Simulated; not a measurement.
The same group exchange along the group B, Al, Ga, In.

Gas-phase electronic energies from the program, PBE0-D4/def2-TZVP geometries. CCSD(T)/CBS adds triple-zeta CCSD(T) − MP2 to the extrapolated MP2 energy (def2 sets, frozen cores). This one scheme is used for every species. Elements past krypton have def2 core potentials. For Ga, In outer-core shells are correlated without core-valence functions, which leaves a few kJ/mol of doubt a bond. Scalar relativity is left out up to krypton. Each species was taken in one conformer, which may not be the lowest.

```csv
reaction,HF/CBS(def2) (kcal/mol)
`NB(F)F` + `C#N` → `N#CB(F)F` + NH₃,22.3
`[NH2][Al]([F])[F]` + `C#N` → `N#[C][Al]([F])[F]` + NH₃,8.5
`[NH2][Ga]([F])[F]` + `C#N` → `N#[C][Ga]([F])[F]` + NH₃,3.3
`[NH2][In]([F])[F]` + `C#N` → `N#[C][In]([F])[F]` + NH₃,-5.2
```

Problem. Give the CCSD(T)/CBS values in the same order. (Estimate.)

Solution. The calculation gave: 20.2, 8.2, 4.3, -1.9 kcal/mol.

Largest T1 diagnostic: 0.017, for `N#[C][In]([F])[F]`.

Wall-clock times of runs on species here: PBE0-D4/def2-TZVP vibrational analysis (10 runs), 3.6 s to 1.8 min each. They ran on 2 to 4 threads of AMD EPYC 7R13 or Arm Neoverse V1 (where recorded), plus one NVIDIA H100 GPU for one of the runs. Some shared hosts and GPUs; development build.
